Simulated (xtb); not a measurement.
xtb input (GFN1-xTB):

```bash
xtb mol.xyz --gfn 1 --opt tight --chrg 1 --uhf 0
```
mol.xyz:
```
21

N      0.00007313    -0.00010792    -0.00010507
H     -1.03586074    -0.03574813    -0.12961841
H      0.34283562     0.96634077    -0.19933786
H      0.23698021    -0.25757015     0.98416682
H      0.45631917    -0.67342724    -0.65560459
N      0.96858069     2.73109356    -0.56293581
H      0.71457047     3.04712045    -1.49429092
H      0.59163792     3.41594828     0.08568238
H      1.97993916     2.80277212    -0.50098317
N     -2.92743349    -0.10064377    -0.36595258
H     -3.41279127     0.57692670     0.21468800
H     -3.20382648     0.09173662    -1.32429417
H     -3.31531165    -1.00982839    -0.13196456
N      0.66940948    -0.72751359     2.78146225
H      1.66480273    -0.65605171     2.97094049
H      0.20427179    -0.13093043     3.45936553
H      0.40175688    -1.68122411     3.00645168
N      1.28938703    -1.90285312    -1.85249299
H      2.28009288    -2.01835318    -1.66018311
H      0.87711562    -2.82989833    -1.80308754
H      1.21734980    -1.60763933    -2.82176121
```

Output:

```
           -------------------------------------------------
          |                Calculation Setup                |
           -------------------------------------------------

molecular fragmentation (1/2 indicates fragments):
111112222222222222222
# atoms in fragment 1/2:     5    16
 fragment masses (1/2) :       18.04       68.12
CMA distance (Bohr)    :   0.000
constraining FC (au)   :  0.0500

           -------------------------------------------------
          |                 G F N 1 - x T B                 |
           -------------------------------------------------

        Reference                      10.1021/acs.jctc.7b00118
      * Hamiltonian:
        H0-scaling (s, p, d)           1.850000    2.250000    2.000000
        zeta-weighting                 0.000000
      * Dispersion:
        s8                             2.400000
        a1                             0.630000
        a2                             5.000000
        s9                             0.000000
      * Repulsion:
        kExp                           1.500000
        rExp                           1.000000
      * Coulomb:
        alpha                          2.000000
        third order                    atomic
        anisotropic                    false
      * Halogen bond correction:
        rad-scale                      1.300000
        damping                        0.440000

          ...................................................
          :                      SETUP                      :
          :.................................................:
          :  # basis functions                  52          :
          :  # atomic orbitals                  52          :
          :  # shells                           42          :
          :  # electrons                        40          :
          :  # halogen bonds                     0          :
          :  max. iterations                   250          :
          :  Hamiltonian                  GFN1-xTB          :
          :  restarted?                      false          :
          :  GBSA solvation                  false          :
          :  PC potential                    false          :
          :  electronic temp.          300.0000000     K    :
          :  accuracy                    1.0000000          :
          :  -> integral cutoff          0.2500000E+02      :
          :  -> integral neglect         0.1000000E-07      :
          :  -> SCF convergence          0.1000000E-05 Eh   :
          :  -> wf. convergence          0.2000000E-04 e    :
          :  Broyden damping             0.4000000          :
          :  net charge                          1          :
          :  unpaired electrons                  0          :
          ...................................................

 iter      E             dE          RMSdq      gap      omega  full diag
[...]
  Mulliken/CM5 charges         n(s)   n(p)   n(d)
     1N    -0.42676 -1.09821   1.467  3.959  0.000
     2H     0.24549  0.44645   0.755  0.000  0.000
     3H     0.24549  0.44645   0.755  0.000  0.000
     4H     0.24549  0.44645   0.755  0.000  0.000
     5H     0.24550  0.44645   0.755  0.000  0.000
     6N    -0.55811 -1.14457   1.460  4.098  0.000
     7H     0.22308  0.40754   0.777  0.000  0.000
     8H     0.22310  0.40756   0.777  0.000  0.000
     9H     0.22312  0.40757   0.777  0.000  0.000
    10N    -0.55811 -1.14457   1.460  4.098  0.000
    11H     0.22310  0.40756   0.777  0.000  0.000
    12H     0.22312  0.40757   0.777  0.000  0.000
    13H     0.22308  0.40754   0.777  0.000  0.000
    14N    -0.55811 -1.14457   1.460  4.098  0.000
    15H     0.22308  0.40754   0.777  0.000  0.000
    16H     0.22310  0.40756   0.777  0.000  0.000
    17H     0.22312  0.40757   0.777  0.000  0.000
    18N    -0.55810 -1.14456   1.460  4.098  0.000
    19H     0.22310  0.40755   0.777  0.000  0.000
    20H     0.22310  0.40755   0.777  0.000  0.000
    21H     0.22310  0.40755   0.777  0.000  0.000

Wiberg/Mayer (AO) data.
largest (>0.10) Wiberg bond orders for each atom

 ---------------------------------------------------------------------------
     #   Z sym  total        # sym  WBO       # sym  WBO       # sym  WBO
 ---------------------------------------------------------------------------
     1   7 N    3.475 --     5 H    0.812     4 H    0.812     2 H    0.812
                             3 H    0.812
     2   1 H    0.962 --     1 N    0.812    10 N    0.147
     3   1 H    0.962 --     1 N    0.812     6 N    0.147
     4   1 H    0.962 --     1 N    0.812    14 N    0.147
     5   1 H    0.962 --     1 N    0.812    18 N    0.147
     6   7 N    3.056 --     7 H    0.950     8 H    0.950     9 H    0.950
                             3 H    0.147
     7   1 H    0.951 --     6 N    0.950
     8   1 H    0.951 --     6 N    0.950
     9   1 H    0.951 --     6 N    0.950
    10   7 N    3.056 --    13 H    0.950    11 H    0.950    12 H    0.950
                             2 H    0.147
    11   1 H    0.951 --    10 N    0.950
    12   1 H    0.951 --    10 N    0.950
    13   1 H    0.951 --    10 N    0.950
    14   7 N    3.056 --    15 H    0.950    16 H    0.950    17 H    0.950
                             4 H    0.147
    15   1 H    0.951 --    14 N    0.950
    16   1 H    0.951 --    14 N    0.950
    17   1 H    0.951 --    14 N    0.950
    18   7 N    3.056 --    20 H    0.950    19 H    0.950    21 H    0.950
                             5 H    0.147
    19   1 H    0.951 --    18 N    0.950
    20   1 H    0.951 --    18 N    0.950
    21   1 H    0.951 --    18 N    0.950
 ---------------------------------------------------------------------------

Topologies differ in total number of bonds
Writing topology from bond orders to xtbtopo.mol

 dipole moment from electron density (au)
     X       Y       Z
  -0.0001   0.0001   0.0001  total (Debye):    0.001

           -------------------------------------------------
          |                Geometry Summary                 |
           -------------------------------------------------

      molecular mass/u    :       86.1605681
   center of mass at/Å    :        0.0000004      -0.0000005      -0.0000005
  moments of inertia/u·Å² :        0.3716390E+03   0.3716669E+03   0.3716669E+03
rotational constants/cm⁻¹ :        0.4536023E-01   0.4535683E-01   0.4535683E-01

 * 16 selected distances

     #   Z          #   Z                                           value/Å
Note: The following floating-point exceptions are signalling: IEEE_DENORMAL
normal termination of xtb
     1   7 N        2   1 H                                       1.0512922
     1   7 N        3   1 H                                       1.0512922 (max)
     1   7 N        4   1 H                                       1.0512922
     1   7 N        5   1 H                                       1.0512906
     6   7 N        7   1 H                                       1.0097051 (min)
     6   7 N        8   1 H                                       1.0097058
     6   7 N        9   1 H                                       1.0097066
    10   7 N       11   1 H                                       1.0097058
    10   7 N       12   1 H                                       1.0097066
    10   7 N       13   1 H                                       1.0097051
    14   7 N       15   1 H                                       1.0097051
    14   7 N       16   1 H                                       1.0097058
    14   7 N       17   1 H                                       1.0097066
    18   7 N       19   1 H                                       1.0097062
    18   7 N       20   1 H                                       1.0097062
    18   7 N       21   1 H                                       1.0097062

 * 1 distinct bonds (by element types)

   Z      Z             #   av. dist./Å        max./Å        min./Å
   1 H    7 N          16     1.0201024     1.0512922     1.0097051

optimized geometry written to: xtbopt.xyz

           -------------------------------------------------
          | TOTAL ENERGY              -24.346155146259 Eh   |
          | GRADIENT NORM               0.000026314641 Eh/α |
          | HOMO-LUMO GAP               7.635706206832 eV   |
           -------------------------------------------------

------------------------------------------------------------------------
------------------------------------------------------------------------
 total:
 SCF:
 ANC optimizer:
```

It need not be the lowest isomer of its formula.
